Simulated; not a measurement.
A set of 12 reactions (carbene extrusion), with CCSD(T)/CBS values in kJ/mol:

| reaction | ΔE |
| --- | --- |
| `C[CH2][Zn][CH3]` → `[CH2]` (triplet) + `C[CH2][ZnH]` | 467.2 |
| `FC(F)Br` → `F[C]F` + HBr | 213.5 |
| `C=C(C)CN` → `C=CCN` + `[CH2]` (triplet) | 456.1 |
| `C[C]1(C)[O][AlH]1` → `C[CH]1[O][AlH]1` + `[CH2]` (triplet) | 451.6 |
| `CC(C)=C=S` → `CC=C=S` + `[CH2]` (triplet) | 446.1 |
| `COCCOC` → `[CH2]` (triplet) + `COCCO` | 382.6 |
| `C[O][SnH2][Br]` → `[CH2]` (triplet) + `[OH][SnH2][Br]` | 379.6 |
| `CNBOCF` → `NBOCF` + `[CH2]` (triplet) | 397.4 |
| `C[O][W](=[O])([OH])([Cl])[Cl]` → `[CH2]` (triplet) + `[O]=[W]([OH])([OH])([Cl])[Cl]` | 401.1 |
| `O[C@@H](F)[Si@H](O)F` → `[CH]F` + `O[SiH](O)F` | 205.0 |
| `CBC(C)F` → `CBCF` + `[CH2]` (triplet) | 448.7 |
| `CO[Si]Br` → `[CH2]` (triplet) + `O[Si]Br` | 385.0 |

Computed with an electronic-structure code on PBE0-D4/def2-TZVP structures; ΔE is electronic, products minus reactants. CCSD(T)/CBS is the MP2 limit (def2-TZVPP, def2-QZVPP) plus CCSD(T) − MP2 in def2-TZVPP, frozen cores. This one scheme is used for every species. DFT in def2-TZVPP. B3LYP here is the variant with VWN-RPA as its local correlation; programs differ in this. Triplets are unrestricted, without spin–orbit coupling. def2 core potentials past Kr. For Br, Sn, W outer-core shells are correlated without core-valence functions, which leaves a few kJ/mol of doubt a bond. Scalar relativity is left out up to krypton. One conformer a species, not always the lowest.

**Question.** Give the mean, mean absolute and largest difference (level minus CCSD(T)/CBS, kJ/mol) for: r2SCAN-D4, B3LYP-D4, ωB97X-V, B2PLYP, r2SCAN, PBE0, B3LYP, HF/def2-TZVPP, MP2/def2-TZVPP, SCS-MP2/def2-TZVPP, CCSD/def2-TZVPP, CCSD(T)/def2-TZVPP, SCS-MP2/def2-QZVPP, HF/CBS(def2). (Estimate.)

**Answer.** The calculation gave: 
```json
{"level": "r2SCAN-D4", "mean": "-14.3", "mean absolute": "22.5", "largest": "30.3"}
{"level": "B3LYP-D4", "mean": "-3.7", "mean absolute": "5.9", "largest": "-13.2"}
{"level": "ωB97X-V", "mean": "11.1", "mean absolute": "11.1", "largest": "16.9"}
{"level": "B2PLYP", "mean": "-7.5", "mean absolute": "7.7", "largest": "-12.6"}
{"level": "r2SCAN", "mean": "-16.1", "mean absolute": "23.8", "largest": "28.3"}
{"level": "PBE0", "mean": "-3.3", "mean absolute": "11.4", "largest": "30.5"}
{"level": "B3LYP", "mean": "-14.3", "mean absolute": "14.3", "largest": "-22.4"}
{"level": "HF/def2-TZVPP", "mean": "-130.5", "mean absolute": "130.5", "largest": "-161.5"}
{"level": "MP2/def2-TZVPP", "mean": "4.1", "mean absolute": "4.7", "largest": "15.9"}
{"level": "SCS-MP2/def2-TZVPP", "mean": "2.7", "mean absolute": "2.7", "largest": "6.5"}
{"level": "CCSD/def2-TZVPP", "mean": "-20.2", "mean absolute": "20.2", "largest": "-26.7"}
{"level": "CCSD(T)/def2-TZVPP", "mean": "-9.7", "mean absolute": "9.7", "largest": "-14.2"}
{"level": "SCS-MP2/def2-QZVPP", "mean": "9.2", "mean absolute": "9.2", "largest": "12.1"}
{"level": "HF/CBS(def2)", "mean": "-130.7", "mean absolute": "130.7", "largest": "-160.9"}
```

The largest T1 diagnostic in the set is 0.021, for `C[O][W](=[O])([OH])([Cl])[Cl]` (customary mark 0.02).

CCSD(T)/CBS is a level of theory with its own doubt, and the functionals carry their triple-zeta basis error, so these figures describe this set and don't rank the functionals.

Wall-clock times of runs on species here (2 to 16 atoms): PBE0-D4/def2-TZVPP single point (27 runs), 0.5 to 11 s each on 2 to 4 threads, plus one NVIDIA H100 GPU for 2 of the runs; r2SCAN-D4/def2-TZVPP single point (27 runs), 0.91 to 16 s each on 2 to 4 threads, plus one NVIDIA H100 GPU for 2 of the runs; wB97X-V/def2-TZVPP single point (27 runs), 0.96 to 21 s each on 2 to 4 threads, plus one NVIDIA H100 GPU for 2 of the runs; PBE0-D4/def2-TZVP relaxation (27 runs), 2.4 s to 1.7 min each on 2 to 4 threads, plus one NVIDIA H100 GPU for 5 of the runs; MP2/def2-QZVPP single point (20 runs), 3.6 to 44 s each on 2 to 4 threads, plus one NVIDIA H100 GPU for 4 of the runs; PBE0-D4/def2-TZVP vibrational analysis (19 runs), 1.9 s to 2.9 min each on 2 to 4 threads, plus one NVIDIA H100 GPU for 2 of the runs. They ran on various AMD EPYC, Arm Neoverse and Intel Xeon processors (where recorded). Some hosts and some GPUs were shared, and the program was a development build.
